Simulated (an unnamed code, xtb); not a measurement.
**Ranking isomers of CH5BOSi**

8 gas-phase structures of CH5BOSi, found in a search over its isomers (lower ones may exist). Each was relaxed with GFN2-xTB; where two conformers were screened, the lower at r2SCAN-D4/def2-SVP is listed:

A. `CB1O[SiH2]1`, a singlet
B. `BO[SiH]=C`, a singlet
C. `CB[SiH]=O`, a singlet
D. `O=BC[SiH3]`, a singlet
E. `BC[SiH]=O`, a singlet
F. `C[Si@@H]1BO1`, a singlet
G. `B[Si](C)=O`, a singlet
H. `B1C[SiH2]O1`, a singlet

Make a reasoned guess at their ranking by r2SCAN-D4/def2-SVP single-point energy.

Calculated order at r2SCAN-D4/def2-SVP: D (0.0), H (2.9), A (20.7), F (25.4), B (41.0), E (54.7), C (63.8), G (64.0) kcal/mol. Less than 1 kcal/mol parts C and G, so the order within that pair means little. CCSD(T)/def2-TZVP after further relaxation puts H lowest instead.

Energies above the lowest of each column, in kcal/mol; the last columns are at PBE0-D3(BJ)/def2-SVP geometries and were run for some of them only (a dash: not run or not comparable):

```csv
structure,GFN2-xTB,HF/STO-3G,r2SCAN-D4/def2-SVP,PBE0-D3(BJ)/def2-SVP,CCSD(T)/def2-TZVP
D,0.0,0.0,0.0,0.7,3.4
H,4.9,3.8,2.9,0.0,0.0
A,24.3,40.4,20.7,19.9,22.8
F,28.6,42.2,25.4,–,–
B,13.6,76.9,41.0,–,–
E,7.3,97.3,54.7,–,–
C,15.5,103.4,63.8,–,–
G,18.8,102.3,64.0,–,–
```

CCSD(T)/def2-TZVP puts H lowest of those it was run on; GFN2-xTB picks D, HF/STO-3G picks D, r2SCAN-D4/def2-SVP picks D. CCSD(T)/def2-TZVP orders those it was run on as H (0.0), D (3.4), A (22.8) kcal/mol. Flexible structures stand in one conformer each, not always the lowest. Frequencies (PBE0-D3(BJ)/def2-SVP) were run for A, D, H alone.

Over these structures GFN2-xTB departs from r2SCAN-D4/def2-SVP by 22.2 kcal/mol on average once a common shift is removed. The r2SCAN-D4/def2-SVP energy: about 0.61 s on a shared host. (unnamed code, xtb 6.7.1.)
